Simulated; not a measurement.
Reaction (substitution at a C–O bond): `C=CCOC=O` + `O[SiH2][SiH2]O` → `O=CO[SiH2][SiH2]O` + `C=CCO`

Calculated with an electronic-structure code (gas phase, PBE0-D4/def2-TZVP geometries, no zero-point term in ΔE). CCSD(T)/CBS adds triple-zeta CCSD(T) − MP2 to the extrapolated MP2 energy (def2 sets, frozen cores). DFT in def2-TZVPP. B3LYP here is the variant with VWN-RPA as its local correlation; programs differ in this. One conformer a species, not always the lowest.

| level | ΔE (kJ/mol) | difference from CCSD(T)/CBS |
| --- | --- | --- |
| PBE-D4 | -5.9 | -3.9 |
| r2SCAN-D4 | -3.2 | -1.2 |
| ωB97X-V | -2.4 | -0.4 |
| ωB97M-V | -3.6 | -1.6 |
| r2SCAN | -2.4 | -0.4 |
| B3LYP | 0.0 | 2.0 |
| SCS-MP2/def2-TZVPP | 0.6 | 2.6 |
| HF/def2-QZVPP | 0.3 | 2.3 |
| MP2/def2-QZVPP | -0.1 | 1.9 |
| SCS-MP2/def2-QZVPP | 0.8 | 2.8 |
| CCSD(T)/CBS | -2.0 | 0 |

Largest T1 diagnostic among the species: 0.015.

The D4 term adds −4.9 kJ/mol with B3LYP and −2.7 kJ/mol with PBE0; it sums over pairs of atoms, weighted by their polarisabilities, and B3LYP, whose exchange is more repulsive, gets the larger term.

CCSD(T)/CBS has its own doubt, a few kJ/mol and more with outer-core shells, so smaller differences from it don't rank the levels.

Wall times of runs on species here: PBE0-D4/def2-TZVP vibrational analysis (3 runs), 60 s to 3 min each. They ran on 2 to 4 threads of Arm Neoverse V1 (where recorded). Some shared hosts; development build.
